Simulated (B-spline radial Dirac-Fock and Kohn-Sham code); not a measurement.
**Auger decay of the K hole in Th⁷⁺**

System: the Th⁷⁺ ion, 1s2 2s2 2p6 3s2 3p6 3d10 4s2 4p6 4d10 4f14 5s2 5p6 5d10 6s2 6p3.

Method: independent-particle rates on relativistic LDA orbitals of the hole state (multipoles up to L = 3, Coulomb Auger matrix elements, transition energies from Dirac-Fock). Computed with a radial B-spline solver. Kinetic energies are configuration averages from the vacuum level; the two-hole energies are estimated from single-hole states. The rates lack the Breit term, which in heavy atoms raises K-L1L1 and K-L1L2.

| transition | kinetic energy (eV) | width (meV) | share (%) |
| --- | --- | --- | --- |
| K-L1L1 | 68287.7 | 191 | 9.6 |
| K-L1L2 | 69077.8 | 299 | 15.1 |
| K-L1L3 | 72504.8 | 175 | 8.8 |
| K-L2L3 | 73227.5 | 387 | 19.5 |
| K-L3L3 | 76648.4 | 128 | 6.4 |
| K-L1M1 | 83761.2 | 78.0 | 3.9 |
| K-L1M2 | 84097.6 | 69.5 | 3.5 |
| K-L2M3 | 85676.0 | 79.6 | 4.0 |
| K-L3M2 | 88273.5 | 69.1 | 3.5 |
| K-L3M3 | 89077.9 | 53.1 | 2.7 |

The listed channels hold 77 % of the non-radiative rate. Summed by principal shells, of 1.98 eV in all: KLL 60.5 %, KLM 26.2 %, KLN 6.7 %, KMM 2.7 %, KLO 1.6 %, KMN 1.4 %.
